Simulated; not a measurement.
The numbers below are computed, except where a source is named.
The rubidium ion Rb8+, 29 electrons, occupied as [Ne] 3s2 3p(1/2: 2, 3/2: 3) 3d10 4s2 (not the ground configuration).

Level of theory: Dirac Kohn-Sham, relativistic LDA (MacDonald-Vosko exchange, VWN5 correlation), spin-unpolarised, spherical densities, finite nucleus; Fermi nuclear charge, rms radius 4.2036 fm (a radial shooting solver on a logarithmic mesh with Libxc functionals).

Energy parts (hartree):
| part | energy |
|---|---|
| total | -2948.12881 |
| kinetic | 3025.85394 |
| electron-nucleus | -6961.09001 |
| Hartree | 1076.04943 |
| exchange-correlation | -88.94217 |

Orbitals (lengths in bohr, moments of r in powers of bohr; <r^-3> diverges for s and p1/2):
orbital,occ.,eigenvalue (hartree),<r^-3>,<r>
1s1/2,2,-555.4030,-,0.04042
2s1/2,2,-79.17917,-,0.1779
2p1/2,2,-72.51062,-,0.1524
2p3/2,4,-70.28694,1562,0.1564
3s1/2,2,-16.28359,-,0.5058
3p1/2,2,-13.86449,-,0.5039
3p3/2,3,-13.51828,245.8,0.5137
3d3/2,4,-9.24366,33.75,0.5022
3d5/2,6,-9.18269,32.55,0.5055
4s1/2,2,-5.44415,-,1.222

The highest occupied level is 4s1/2 at -148.14 eV. Summed over all electrons, <r^2> = 8.778 bohr^2, which gives a Langevin (diamagnetic) susceptibility term of -6.95 x 10^-6 cm^3/mol. The electron density at the nucleus is 5.448e+04 e/bohr^3.

Timing: the run behind this took 0.1 s of wall time on one thread (processor not recorded).
